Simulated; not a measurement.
Cartesian coordinates in Å:
```
C 1.343 0.310 1.870
B 0.782 0.165 0.418
C -0.695 0.080 0.059
Si -0.845 -1.361 -1.212
Si -1.068 0.807 -1.660
H 1.891 1.258 1.946
H 2.092 -0.464 2.076
H 0.588 0.288 2.658
H 1.578 0.110 -0.492
H -1.430 0.148 0.859
H -2.085 -2.156 -1.051
H 0.352 -2.208 -1.407
H -0.050 1.707 -2.244
H -2.451 1.315 -1.819
```

Charge 0, multiplicity 1.

(1) List the PBE/def2-TZVPP orbital energies in eV. (An estimate is asked.)

## Answers

(1) The program gave: Occupied: -1779.81, -1779.75, -268.63, -268.11, -176.59, -137.56, -137.51, -94.31, -94.28, -94.27, -94.25, -94.23, -94.21, -17.80, -16.87, -13.08, -12.24, -11.60, -9.96, -9.77, -9.55, -8.88, -8.50, -7.76, -7.43, -7.16, -5.79. Lowest empty: -1.42, -1.13, -0.75, -0.44, 0.07, 0.81, 0.86, 1.35.
